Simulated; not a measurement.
**C3H2F4 (2,3,3,3-tetrafluoropropene): methods side by side**

The species is C3H2F4 (9 atoms), meant as a singlet with charge 0. As SMILES, `C=C(F)C(F)(F)F`. The coordinates come from a PBE0-D4/def2-TZVP relaxation.

Each level gives the vertical energy of the triplet above the singlet (eV). The values are calculated.

| level | kind | program | value (eV) | CPU time (all runs) |
| --- | --- | --- | --- | --- |
| HF/def2-SVP | Hartree–Fock | unnamed code | 3.63 | 14 s |
| revPBE/def2-SVP | GGA | unnamed code | 4.50 | 22 s |
| r2SCAN/def2-SVP | meta-GGA | unnamed code | 4.26 | 46 s |
| B3LYP/def2-SVP | global hybrid | unnamed code | 4.51 | 28 s |
| PBE0/def2-SVP | global hybrid | unnamed code | 4.39 | 34 s |
| wB97M-V/def2-SVP | range-separated hybrid | unnamed code | 4.66 | 3.9 min |
| wB97X/def2-SVP | range-separated hybrid | unnamed code | 4.52 | 1.7 min |
| CCSD/def2-SVP | coupled cluster or CI | unnamed code | 4.61 | 4.7 min |

The values span 3.63 to 4.66 eV. CPU times are rough (shared hosts, several kinds of processor): they show what a rung costs within a factor of a few.

Hardware used for the timed runs behind this: one thread of Arm Neoverse V2. The machines were shared with other jobs. The program was a development build.
